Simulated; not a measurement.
Values are calculated unless marked as measured or tabulated.
Species: Lr VI. Configuration: [Rn] 5f12.

Level of theory: scalar-relativistic Kohn-Sham, BLYP, spin-polarised, spherical densities, finite nucleus; open shells are filled with parallel spins first (spin-orbit coupling, left out, can overturn this in heavy ions); Fermi nuclear charge, rms radius 5.95 fm (estimated from 0.836 A^(1/3) + 0.57 fm) (a radial shooting solver on a logarithmic mesh with Libxc functionals).

Energy parts (Ry):
| part | energy |
|---|---|
| total | -74975.7831 |
| kinetic | 93205.1423 |
| electron-nucleus | -193978.1001 |
| Hartree | 26959.2874 |
| exchange-correlation | -1162.1128 |

Orbitals (lengths in bohr, moments of r in powers of bohr; r(max) is where P^2 peaks):
orbital,occ.,eigenvalue (Ry),r(max),<r^2>,<1/r>,<r>
1s down,1,-11305.87,0.006493,0.0001869,153.0,0.01143
1s up,1,-11305.87,0.006493,0.0001869,153.0,0.01143
2s up,1,-2216.115,0.04015,0.002747,36.15,0.04790
2s down,1,-2216.114,0.04015,0.002747,36.15,0.04790
2p up,3,-1756.479,0.03566,0.002640,27.99,0.04633
2p down,3,-1756.478,0.03566,0.002640,27.99,0.04633
3s up,1,-582.5358,0.1147,0.01768,13.14,0.1241
3s down,1,-582.5093,0.1147,0.01768,13.14,0.1241
3p up,3,-458.0893,0.1206,0.01999,10.90,0.1312
3p down,3,-458.0606,0.1206,0.01999,10.90,0.1312
3d up,5,-368.5366,0.09920,0.01685,9.952,0.1201
3d down,5,-368.5136,0.09920,0.01685,9.953,0.1201
4s up,1,-161.2414,0.2543,0.07974,5.762,0.2658
4s down,1,-161.2244,0.2543,0.07975,5.762,0.2658
4p up,3,-120.7928,0.2777,0.09657,4.889,0.2917
4p down,3,-120.7789,0.2777,0.09656,4.888,0.2917
4d up,5,-86.66493,0.2801,0.1042,4.402,0.3012
4d down,5,-86.64918,0.2801,0.1042,4.402,0.3012
4f up,7,-52.83328,0.2384,0.09719,4.060,0.2897
4f down,7,-52.80804,0.2384,0.09716,4.060,0.2896
5s up,1,-41.41266,0.5141,0.3198,2.687,0.5349
5s down,1,-41.33672,0.5139,0.3195,2.690,0.5346
5p up,3,-28.29653,0.5785,0.4165,2.264,0.6093
5p down,3,-28.20183,0.5782,0.4160,2.266,0.6089
5d up,5,-16.39663,0.6419,0.5527,1.913,0.6981
5d down,5,-16.29197,0.6415,0.5525,1.914,0.6979
6s up,1,-9.64012,1.058,1.450,1.172,1.141
6s down,1,-9.56133,1.059,1.458,1.169,1.144
6p up,3,-6.37679,1.274,2.202,0.9237,1.404
6p down,3,-6.32319,1.277,2.219,0.9191,1.410
5f up,7,-5.46677,0.7526,1.009,1.415,0.9240
5f down,5,-5.36820,0.7526,1.019,1.411,0.9278

The highest occupied level is 5f down at -73.038 eV. The electron density at the nucleus is 1.783e+07 e/bohr^3 (large components only). Summed over all electrons, <r^2> = 40.48 bohr^2, which gives a Langevin (diamagnetic) susceptibility term of -32.1 x 10^-6 cm^3/mol. The spin density at the nucleus is -10.06 e/bohr^3 (1s 0.02, 2s -2.35, 3s -15.95, 4s 14.85, 5s -46.55, 6s 39.91).

The run behind this took 0.36 s of wall time on one thread (processor not recorded).
